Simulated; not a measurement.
One change: `CBCCO` becomes `COCCO`.

PBE0-D4/def2-TZVP geometries, multiplicity 1. Each molecule was computed in one conformer, which needn't be the lowest.

```csv
property,`CBCCO`
size of the dipole moment (ωB97M-V/def2-TZVPP) / D,1.41
HOMO–LUMO gap (PBE/def2-TZVPP) / eV,4.21
HOMO energy (PBE0/def2-TZVPP) / eV,-7.66
HOMO–LUMO gap (ωB97M-V/def2-TZVPP) / eV,11.22
LUMO energy (PBE/def2-TZVPP) / eV,-1.82
LUMO energy (ωB97M-V/def2-TZVPP) / eV,1.13
```

Problem. What does the change do to each property? (Best estimate.)

Solution. Computed: 
```tsv
property	`COCCO`	shift
size of the dipole moment (ωB97M-V/def2-TZVPP) / D	2.29	0.88
HOMO–LUMO gap (PBE/def2-TZVPP) / eV	6.48	2.27
HOMO energy (PBE0/def2-TZVPP) / eV	-7.74	-0.08
HOMO–LUMO gap (ωB97M-V/def2-TZVPP) / eV	12.88	1.66
LUMO energy (PBE/def2-TZVPP) / eV	0.37	2.19
LUMO energy (ωB97M-V/def2-TZVPP) / eV	2.71	1.58
```

With PBE0 the HOMO falls by 0.08 eV and the LUMO rises by 2.03 eV, so the gap widens by about 2.11 eV. PBE moves the HOMO by -0.08 eV and ωB97M-V by -0.09 eV. Dipoles are sizes alone; their direction can turn.

Positive LUMOs are unbound, so they and the gaps depend on the basis.

Wall-clock times of runs on species here (13 to 14 atoms): PBE0-D4/def2-TZVPP single point (2 runs), 2.5 to 4.1 s each on 2 to 4 threads; PBE0-D4/def2-TZVP vibrational analysis, 3.1 min on 4 threads. They ran on AMD EPYC 7R13 or virtual AMD Turin. The hosts were shared with other jobs. The program was a development build.
